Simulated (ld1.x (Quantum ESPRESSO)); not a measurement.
# Pseudopotential generation for lawrencium (Lr): TM, LDA (PZ), non-relativistic.

The input file (ld1.x (Quantum ESPRESSO) 7.5):

```
&input
   title='Lr', zed=103., rel=0, dft='PZ', iswitch=3,
   config='[Rn] 5f14 6d1 7s1 7p0',
   nld=3, rlderiv=2.70, eminld=-6.0, emaxld=5.0, deld=0.02
 /
 &inputp
   pseudotype=2, tm=.true., lloc=2,
   nlcc=.false.,
   file_pseudopw='Lr.UPF', file_wfcaegen='ae.wfc', file_wfcncgen='nc.wfc', file_beta='beta', file_chi='chi'
 /
3
6S  1  0   2.00   0.00  2.50  2.50  0.0
6P  2  1   6.00   0.00  2.35  2.35  0.0
6D  3  2   1.00   0.00  1.95  1.95  0.0
 &test
   configts(1)='6s2 6p6 6d1 7s1 7p0'
 /
```

Command:

```bash
ld1.x < Lr.in > Lr.out
```

Resulting log (shortened: banner, matrices, multipoles, cross overlaps and the repeated all-electron block are left out):

```
Program LD1 v.7.5
     --------------------------- All-electron run ----------------------------

     Lr

     atomic number is103.00
     dft =PZ   lsd =0 sic =0 latt =0  beta=0.20 tr2=1.0E-14
     Exchange-correlation= PZ
                           (   1   1   0   0   0   0   0)
     mesh =1301 r(mesh) = 101.01520 a.u. xmin = -7.00 dx = 0.01250
     1 Ry =  13.60569312 eV

     n l     nl                  e(Ry)          e(Ha)          e(eV)
     1 0     1S 1( 2.00)     -9330.4557     -4665.2278   -126947.3165
     2 0     2S 1( 2.00)     -1655.8264      -827.9132    -22528.6665
     2 1     2P 1( 6.00)     -1608.5328      -804.2664    -21885.2039
     3 0     3S 1( 2.00)      -432.7731      -216.3866     -5888.1783
     3 1     3P 1( 6.00)      -408.9589      -204.4795     -5564.1698
     4 0     4S 1( 2.00)      -115.4973       -57.7486     -1571.4203
     4 1     4P 1( 6.00)      -104.0486       -52.0243     -1415.6529
     3 2     3D 1(10.00)      -364.3085      -182.1542     -4956.6692
     5 0     5S 1( 2.00)       -25.6437       -12.8219      -348.9007
     5 1     5P 1( 6.00)       -20.8856       -10.4428      -284.1636
     4 2     4D 1(10.00)       -82.5367       -41.2684     -1122.9696
     6 0     6S 1( 2.00)        -3.7541        -1.8770       -51.0765
     5 2     5D 1(10.00)       -12.3728        -6.1864      -168.3408
     4 3     4F 1(14.00)       -52.3467       -26.1733      -712.2126
     6 1     6P 1( 6.00)        -2.4446        -1.2223       -33.2611
     5 3     5F 1(14.00)        -2.1266        -1.0633       -28.9337
     6 2     6D 1( 1.00)        -0.6790        -0.3395        -9.2380
     7 0     7S 1( 1.00)        -0.6510        -0.3255        -8.8573
     7 1     7P 1( 0.00)        -0.4292        -0.2146        -5.8393

     final scf error:  9.5E-15 reached in  25 iterations

     Etot =  -67102.651737 Ry,  -33551.325869 Ha, -912978.087277 eV

     Ekin =   67086.230350 Ry,   33543.115175 Ha,  912754.662918 eV
     Encl = -159248.378698 Ry,  -79624.189349 Ha,-2166684.570905 eV
     Eh   =   26086.129065 Ry,   13043.064533 Ha,  354919.866827 eV
     Exc  =   -1026.632454 Ry,    -513.316227 Ha,  -13968.046118 eV

     normalization and overlap integrals

     s(1S/1S) =  1.000000  <r> =   0.0147  <r2> =    0.0003  r(max) =   0.0097
     s(2S/2S) =  1.000000  <r> =   0.0612  <r2> =    0.0044  r(max) =   0.0525
     s(2P/2P) =  1.000000  <r> =   0.0515  <r2> =    0.0032  r(max) =   0.0404
     s(3S/3S) =  1.000000  <r> =   0.1509  <r2> =    0.0259  r(max) =   0.1409
     s(3P/3P) =  1.000000  <r> =   0.1427  <r2> =    0.0235  r(max) =   0.1324
     s(4S/4S) =  1.000000  <r> =   0.3159  <r2> =    0.1121  r(max) =   0.3020
     s(4P/4P) =  1.000000  <r> =   0.3135  <r2> =    0.1111  r(max) =   0.2983
     s(3D/3D) =  1.000000  <r> =   0.1231  <r2> =    0.0176  r(max) =   0.1018
     s(5S/5S) =  1.000000  <r> =   0.6327  <r2> =    0.4470  r(max) =   0.6082
     s(5P/5P) =  1.000000  <r> =   0.6531  <r2> =    0.4784  r(max) =   0.6159
     s(4D/4D) =  1.000000  <r> =   0.3059  <r2> =    0.1072  r(max) =   0.2837
     s(6S/6S) =  1.000000  <r> =   1.4423  <r2> =    2.3262  r(max) =   1.3038
     s(5D/5D) =  1.000000  <r> =   0.7069  <r2> =    0.5670  r(max) =   0.6474
     s(4F/4F) =  1.000000  <r> =   0.2859  <r2> =    0.0944  r(max) =   0.2352
     s(6P/6P) =  1.000000  <r> =   1.6255  <r2> =    2.9799  r(max) =   1.4230
     s(5F/5F) =  1.000000  <r> =   0.9233  <r2> =    1.0215  r(max) =   0.7336
     s(6D/6D) =  1.000000  <r> =   2.5319  <r2> =    7.5551  r(max) =   1.9450
     s(7S/7S) =  1.000000  <r> =   3.8682  <r2> =   16.7334  r(max) =   3.4136
     s(7P/7P) =  1.000000  <r> =   4.7149  <r2> =   24.9076  r(max) =   4.1694

     ------------------------ End of All-electron run ------------------------

     --------------------- Generating NC pseudopotential ---------------------

      Generating local pot.: lloc=2, matching radius rcloc =   1.9500

      Wfc   6S  rcut= 2.497  Using Troullier-Martins method

      Wfc   6P  rcut= 2.376  Using Troullier-Martins method

     ------------------- End of pseudopotential generation -------------------

     Computing logarithmic derivative in   2.70889
     Computing logarithmic derivative in   2.70889
     Computing the partial wave expansion
     R is outside the sphere for l=    0 j= 0.00
     R is outside the sphere for l=    1 j= 0.00
       no projector for channel:   2

     ---------------------- Testing the pseudopotential ----------------------

     Lr

     atomic number is103.00   valence charge is 11.00
     dft =PZ   lsd =0 sic =0 latt =0  beta=0.20 tr2=1.0E-14
     mesh =1301 r(mesh) = 101.01520 xmin = -7.00 dx = 0.01250

     n l     nl             e AE (Ry)        e PS (Ry)    De AE-PS (Ry)
     1 0     6S   1( 2.00)       -3.75405       -3.75405       -0.00000
     2 1     6P   1( 6.00)       -2.44465       -2.44465       -0.00000
     3 2     6D   1( 1.00)       -0.67898       -0.67898       -0.00000
     2 0     7S   1( 1.00)       -0.65100       -0.57891       -0.07209  !
     3 1     7P   1( 0.00)       -0.42918       -0.43621        0.00702  !

     eps = 5.0E-15  iter = 14

     Etot =  -67102.651737 Ry,  -33551.325869 Ha, -912978.087277 eV
     Etotps =   -69.936333 Ry,     -34.968167 Ha,    -951.532285 eV

     Ekin =      17.487434 Ry,       8.743717 Ha,     237.928666 eV
     Encl =    -126.981782 Ry,     -63.490891 Ha,   -1727.675153 eV
     Ehrt =      49.072440 Ry,      24.536220 Ha,     667.664559 eV
     Ecxc =      -8.347373 Ry,      -4.173687 Ha,    -113.571800 eV
     Epseu=      -1.167052 Ry,      -0.583526 Ha,     -15.878557 eV

     ---------------------- End of pseudopotential test ----------------------
```

Generation and configuration tests took about 2.5 s on one core of a shared server CPU.
